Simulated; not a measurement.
Program: an electronic-structure code. Geometries: PBE0-D4/def2-TZVP. ΔE: electronic, gas phase. CCSD(T)/CBS is the MP2 limit (def2-TZVPP, def2-QZVPP) plus CCSD(T) − MP2 in def2-TZVPP, frozen cores. This one scheme is used for every species. DFT in def2-TZVPP. B3LYP here is the variant with VWN-RPA as its local correlation; programs differ in this. For Ge outer-core shells are correlated without core-valence functions, which leaves a few kJ/mol of doubt a bond. Scalar relativity is left out up to krypton. One conformer a species, not always the lowest.

Reaction (substitution at a C–N bond): `N[CH]1[SiH2][GeH2]1` + H–F → `F[CH]1[SiH2][GeH2]1` + NH₃

Is it downhill or uphill in electronic energy at CCSD(T)/CBS, and by how much? (Best estimate.)

Computed: Uphill: ΔE = +37.1 kJ/mol.

What do these levels give: r2SCAN-D4, B3LYP-D4, ωB97M-V, PBE, r2SCAN, PBE0, B3LYP, SCS-MP2/def2-TZVPP, MP2/def2-QZVPP, HF/CBS(def2), MP2/CBS(def2), CCSD/CBS(def2)? (Estimate.)

The program gave: r2SCAN-D4 21.1, B3LYP-D4 22.5, ωB97M-V 25.8, PBE 18.1, r2SCAN 19.8, PBE0 25.6, B3LYP 14.9, SCS-MP2/def2-TZVPP 37.7, MP2/def2-QZVPP 46.9, HF/CBS(def2) 18.9, MP2/CBS(def2) 48.1, CCSD/CBS(def2) 36.1 kJ/mol.

Largest T1 diagnostic among the species: 0.013.

In def2-TZVPP, CCSD(T) changes the Hartree–Fock value by +15.1 kJ/mol (the triples alone add +1.0 kJ/mol) and MP2 changes it by +26.1 kJ/mol. From PBE to PBE0 (25 % exact exchange), in def2-TZVPP and without D4, ΔE moves by +7.5 kJ/mol.

Wall times of runs on species here (2 to 11 atoms): B97M-V/def2-TZVPP single point (2 runs), 0.45 to 1.2 s each on 2 threads; CCSD(T)/def2-TZVPP single point (4 runs), 0.25 s to 2 min each on 2 to 4 threads. They ran on various AMD EPYC and Arm Neoverse processors (where recorded). Some hosts were shared, and the program was a development build.
